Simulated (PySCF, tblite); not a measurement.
Compound: C₂H₁₁FSSi₃.
Cartesian coordinates in Å at the GFN2-xTB level; atoms count from 1:
```xyz
18
C2H11FSSi3 angstrom
C     -3.4115    1.6643   -0.1112
Si    -2.3683    0.1074   -0.3234
S     -0.4367    0.5177    0.5190
C      0.3317   -1.1257    0.2845
Si     2.1185   -1.0743    0.9431
F      2.5943   -2.6257    0.8047
Si     3.5132    0.2702   -0.3114
H     -3.5370    1.9162    0.9377
H     -4.3965    1.5161   -0.5410
H     -2.9540    2.5174   -0.6032
H     -2.9193   -1.0407    0.3976
H     -2.1593   -0.2445   -1.7290
H      0.2926   -1.3590   -0.7787
H     -0.2769   -1.8559    0.8155
H      2.0558   -0.9188    2.3944
H      3.1132    1.6758   -0.2426
H      4.8974    0.1744    0.1631
H      3.5340   -0.1088   -1.7309
```

Theory: CAM-B3LYP/def2-SVPD in PySCF (dipole) on a GFN2-xTB geometry, gas phase.

Take the most abundant isotopes and a rigid rotor. The values belong to one conformer with, in the numbering `[CH3:1][SiH2:2][S:3][CH2:4][Si@@H:5]([F:6])[SiH3:7]`, C1–Si2–S3–C4 177°, Si2–S3–C4–Si5 180°, S3–C4–Si5–F6 174°.

Task: What are A, B and C (GHz)?

Result: Ia = 210.18, Ib = 1081.40, Ic = 1216.58 u·Å²; 505379 MHz·u·Å²/I gives 2404, 467.3 and 415.4 MHz, that is A = 2.4045, B = 0.4673, C = 0.4154 GHz.

Task: Classify the top.

Result: A near-prolate asymmetric top. Ray's parameter κ = (2B − A − C)/(A − C) = -0.948; −1 is the prolate and +1 the oblate limit.

Task: What does the inertial defect say?

Result: Not planar: Δ = Ic − Ia − Ib = -75.00 u·Å². For a rigid frame Δ = −2 Σ m c², so Σ m c² = 37.50 u·Å² lies off the ab plane: 13.88 from hydrogen and 23.62 from heavier atoms. The atom farthest from that plane is 1.91 Å away.

Task: Give the other two planar moments, Paa and Pbb, and the rms extents of the mass along the axes.

Result: Paa = Σ m a² = (Ib + Ic − Ia)/2 = 1043.90 and Pbb = Σ m b² = (Ia + Ic − Ib)/2 = 172.68 u·Å². With the mass M = 169.99 u, the rms extents √(P/M) along a, b and c are 2.48, 1.01, 0.47 Å.

Task: Where do the levels up to J = 5 lie, in MHz?

Result: Above 0(0,0):
J = 1: 1(0,1) 883, 1(1,1) 2820, 1(1,0) 2872
J = 2: 2(0,2) 2647, 2(1,2) 4533, 2(1,1) 4689, 2(2,1) 10501, 2(2,0) 10502
J = 3: 3(0,3) 5291, 3(1,3) 7103, 3(1,2) 7415, 3(2,2) 13149, 3(2,1) 13154, 3(3,1) 22965, 3(3,0) 22965
J = 4: 4(0,4) 8812, 4(1,4) 10528, 4(1,3) 11048, 4(2,3) 16679, 4(2,2) 16695, 4(3,2) 26498, 4(3,1) 26498, 4(4,1) 40238, 4(4,0) 40238
J = 5: 5(0,5) 13205, 5(1,5) 14808, 5(1,4) 15586, 5(2,4) 21091, 5(2,3) 21127, 5(3,3) 30915, 5(3,2) 30916, 5(4,2) 44654, 5(4,1) 44654, 5(5,1) 62320, 5(5,0) 62320
Those of J = 1 are B + C, A + C and A + B.

Task: Which lines would a microwave search look for?

Result: The dipole components are |μa| = 1.93 D, |μb| = 0.65 D, |μc| = 0.36 D. Intensities carry the squares of the components, which stand as 1.00 : 0.11 : 0.04 (a : b : c). Some lines, for components of 0.1 D or more:

| type | branch | J(Ka,Kc) | MHz | lower level (cm⁻¹) |
| --- | --- | --- | --- | --- |
| a | Q | 3(1,2) ← 3(1,3) | 312 | 0.237 |
| b | R | 3(0,3) ← 2(1,2) | 758 | 0.151 |
| a | R | 1(0,1) ← 0(0,0) | 883 | 0.000 |
| a | R | 2(1,2) ← 1(1,1) | 1714 | 0.094 |
| c | Q | 3(1,3) ← 3(0,3) | 1812 | 0.177 |
| c | Q | 2(1,2) ← 2(0,2) | 1886 | 0.088 |
| c | Q | 1(1,1) ← 1(0,1) | 1937 | 0.029 |
| b | Q | 1(1,0) ← 1(0,1) | 1989 | 0.029 |
| b | Q | 3(1,2) ← 3(0,3) | 2123 | 0.177 |
| a | R | 3(1,3) ← 2(1,2) | 2570 | 0.151 |
| a | R | 3(2,1) ← 2(2,0) | 2652 | 0.350 |
| c | R | 1(1,0) ← 0(0,0) | 2872 | 0.000 |
| c | R | 2(1,1) ← 1(0,1) | 3807 | 0.029 |
| c | Q | 3(2,2) ← 3(1,2) | 5734 | 0.247 |
| b | Q | 3(2,1) ← 3(1,2) | 5739 | 0.247 |
| c | Q | 2(2,1) ← 2(1,1) | 5811 | 0.156 |
| b | Q | 2(2,0) ← 2(1,1) | 5813 | 0.156 |
| b | R | 2(2,1) ← 1(1,0) | 7629 | 0.096 |
| c | R | 2(2,1) ← 1(1,1) | 7681 | 0.094 |
| c | R | 3(2,1) ← 2(1,1) | 8465 | 0.156 |
| c | Q | 3(3,1) ← 3(2,1) | 9811 | 0.439 |
| b | Q | 3(3,0) ← 3(2,1) | 9811 | 0.439 |
| b | R | 3(3,1) ← 2(2,0) | 12463 | 0.350 |

Task: Estimate the classical rotational partition function at 25 K, 50 K and 200 K.

Result: Point group C1, symmetry number σ = 1; q = (√π/σ)·√((kT/h)³/(ABC)), k/h = 20836.6 MHz/K: 30800 at 25 K, 87200 at 50 K, 698000 at 200 K.

Its GFN2-xTB frequencies are all real (lowest 22 cm⁻¹). No vibrational averaging or centrifugal distortion is included, and the geometry carries the error of its method. A rigid rotor knows nothing of internal rotation, which can split or shift real lines.

The run took 2.1 min wall on one thread of an Arm Neoverse N1, no GPU, shared host with 64 logical CPUs at a one-minute load of 59, and the process peaked at 1.2 GiB of memory. This is the CAM-B3LYP/def2-SVPD job that gave the dipole, with the excitations it also computed.
